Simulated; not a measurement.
Reactions of C2H10N2Si, SMILES `NCC[SiH2]N`.

Program: an electronic-structure code. Geometries: PBE0-D4/def2-TZVP. ΔE: electronic, gas phase. CCSD(T)/CBS adds triple-zeta CCSD(T) − MP2 to the extrapolated MP2 energy (def2 sets, frozen cores). This one scheme is used for every species. Functionals use def2-TZVPP. B3LYP here is the variant with VWN-RPA as its local correlation; programs differ in this. For Se outer-core shells are correlated without core-valence functions, which leaves a few kJ/mol of doubt a bond. Scalar relativity is left out up to krypton. One conformer a species, not always the lowest.

```
                                                                     reaction  B3LYP-D4 (eV)  ωB97M-V (eV)  ωB97X-V (eV)  CCSD(T)/CBS(def2) (eV)
                                    `NCC[SiH2]N` + H₂O → `N[SiH2]CO` + CH₃NH₂           0.60          0.66          0.63                    0.75
`NCC[SiH2]N` + `F[SiH2]O[SiH2][SiH3]` → `NCC[SiH2]F` + `N[SiH2]O[SiH2][SiH3]`          -0.10         -0.10         -0.09                   -0.07
                            `NCC[SiH2]N` + `C=[Se]` → `N[SiH2]C=[Se]` + `CCN`          -0.22         -0.17         -0.17                   -0.19
                            `NCC[SiH2]N` + `C#CNC` → `C#CN(C)CN` + `C[SiH2]N`          -0.15         -0.13         -0.14                   -0.12
                                                `NCC[SiH2]N` → `CN(C)N[SiH3]`           1.78          1.88          1.79                    1.94
                      `NCC[SiH2]N` + `O=C[SeH]` → `N[SiH2]C(=O)[SeH]` + `CCN`          -0.17         -0.11         -0.10                   -0.14
```

Largest T1 diagnostic: 0.015, for `C=[Se]`.

Wall times of runs on species here (3 to 15 atoms): PBE0-D4/def2-TZVPP single point (16 runs), 0.2 to 4.1 s each on 2 to 4 threads, plus one NVIDIA H100 GPU for one of the runs; PBE0-D4/def2-TZVP vibrational analysis (10 runs), 0.8 s to 3.4 min each on 2 to 4 threads. They ran on various AMD EPYC, Arm Neoverse and Intel Xeon processors (where recorded). Some hosts and some GPUs were shared, so the times are rough. The program was a development build.
